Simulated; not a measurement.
Species: C6H12N, net charge 0, doublet state. It need not be the lowest isomer of its formula. 
Structure (B3LYP-D3(BJ)/def2-TZVP minimum search):
```xyz
19

C     -1.8222     0.2431     0.1082
C     -1.2221    -1.1627     0.1528
C      0.2280    -1.1402     0.6385
C      1.0947    -0.2093    -0.2335
C      0.4890     1.2089    -0.2435
C     -0.9609     1.1885    -0.7300
N      2.4634    -0.1975     0.2029
H     -1.8968     0.6346     1.1289
H     -2.8397     0.2073    -0.2881
H     -1.8174    -1.8099     0.8013
H     -1.2594    -1.6051    -0.8483
H      0.6541    -2.1450     0.6306
H      0.2655    -0.7823     1.6739
H      1.0765    -0.5928    -1.2604
H      0.5316     1.6130     0.7746
H      1.0990     1.8593    -0.8729
H     -0.9845     0.8687    -1.7771
H     -1.3719     2.2006    -0.7045
H      2.4608     0.1642     1.1656
```
Charge 0, spin multiplicity 2.

Total electronic energies in hartree. Correlated levels leave the core frozen unless marked. Open shells are spin-unrestricted. Spin-orbit coupling is left out. No relativistic terms. CBS(X,Y): correlation extrapolated as X^-3; Hartree-Fock from the larger set. [CCSD(T)-MP2]/basis is that difference in the basis named.

| level | program | energy (Eh) |
|---|---|---|
| SVWN5/def2-TZVPD | unnamed code | -288.00226 |
| PBE/def2-TZVPD | unnamed code | -290.26640 |
| revPBE-D3(BJ)/def2-TZVPD | unnamed code + dftd3 | -290.61619 |
| revPBE/def2-TZVPD | unnamed code | -290.57081 |
| r2SCAN-D3(BJ)/def2-TZVPD | unnamed code + dftd3 | ? |
| PBE0/6-31G* | unnamed code | -290.21197 |
| PBE0/def2-SVP | unnamed code | ? |
| PBE0-D3(BJ)/def2-TZVPD | unnamed code + dftd3 | -290.33065 |
| PBE0/def2-QZVPP | unnamed code | -290.33458 |
| BHLYP-D3(BJ)/def2-TZVPD | unnamed code + dftd3 | -290.50693 |
| BHLYP-D4/def2-TZVPD | unnamed code + dftd4 | -290.50265 |
| BHLYP/def2-TZVPD | unnamed code | -290.48468 |
| HSE06-D4/def2-TZVPD | unnamed code + dftd4 | -290.31069 |
| HSE06/def2-TZVPD | unnamed code | -290.29783 |
| CAM-B3LYP/def2-TZVPD | unnamed code | -290.50211 |
| B2PLYP-D3(BJ)/def2-TZVPD | unnamed code + dftd3 | -290.39953 |
| MP2/STO-3G | unnamed code | -285.51355 |
| MP2/6-31G | unnamed code | -289.10986 |
| MP2/cc-pVDZ | unnamed code | -289.61625 |
| CCSD/STO-3G | unnamed code | -285.61902 |
| CCSD/cc-pVTZ | unnamed code | -289.98306 |
| CCSD(T)/STO-3G | unnamed code | -285.62241 |
| RI-MP2/CBS(cc-pVTZ,cc-pVQZ)+[CCSD(T)-MP2]/cc-pVTZ | unnamed code | -290.1854 |

Problem. What belongs in the gaps?

Solution. 
- r2SCAN-D3(BJ)/def2-TZVPD, energy (Eh): -290.49606
- PBE0/def2-SVP, energy (Eh): -290.00475
